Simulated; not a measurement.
The numbers below are computed, except where a source is named.
Exchange energies: the exact (Fock) value of the Kohn-Sham orbitals and density-functional approximations, as 100 (|E| - |E exact|)/|E exact|, negative where the magnitude is too small. Species: Rb4+ [Ar] 3d10 4s2 4p3; Dy36+ [Ar] 3d10 4s2; Br2+ [Ar] 3d10 4s2 4p3; Os3+ [Xe] 4f14 5d5; Sn4+ [Kr] 4d10. Code: a radial shooting solver on a logarithmic mesh with Libxc functionals. Model: non-relativistic Kohn-Sham, exchange-only PBE, spin-polarised, spherical densities, point nucleus. Every spin shell is full or empty, so the densities are truly spherical. Functionals are evaluated on that one density, not self-consistently.

| functional | Rb4+ | Dy36+ | Br2+ | Os3+ | Sn4+ |
|---|---|---|---|---|---|
| exact (hartree) | -96.4628 | -196.304 | -88.9630 | -316.140 | -157.745 |
| LDA | -5.51 | -5.21 | -5.57 | -3.84 | -4.92 |
| PBE | -0.41 | -0.50 | -0.36 | -0.28 | -0.48 |
| PBEsol | -2.51 | -2.43 | -2.50 | -1.77 | -2.32 |
| PW91 | +0.02 | -0.10 | +0.07 | +0.11 | -0.06 |
| PW86 | +0.03 | -0.24 | +0.10 | -0.30 | -0.25 |
| OPTX | +0.94 | +1.19 | +0.92 | +1.91 | +1.22 |
| WC | -0.96 | -1.01 | -0.94 | -0.57 | -0.92 |
| AM05 | -5.05 | -4.76 | -5.10 | -3.62 | -4.57 |
| SOGGA | -2.52 | -2.45 | -2.52 | -1.78 | -2.33 |
| B86b | +0.07 | -0.07 | +0.12 | +0.07 | -0.06 |
| APBE | +0.43 | +0.26 | +0.48 | +0.32 | +0.26 |
| revTPSS | -0.81 | -1.02 | -0.75 | -0.84 | -0.95 |
| SCAN | +0.25 | +0.09 | +0.28 | +0.11 | +0.14 |
| r2SCAN | -0.03 | -0.20 | +0.01 | -0.12 | -0.12 |

Cost: 5 timed runs behind this took 0.16 to 0.3 s of wall time each (median 0.19 s), on one thread (processor not recorded).
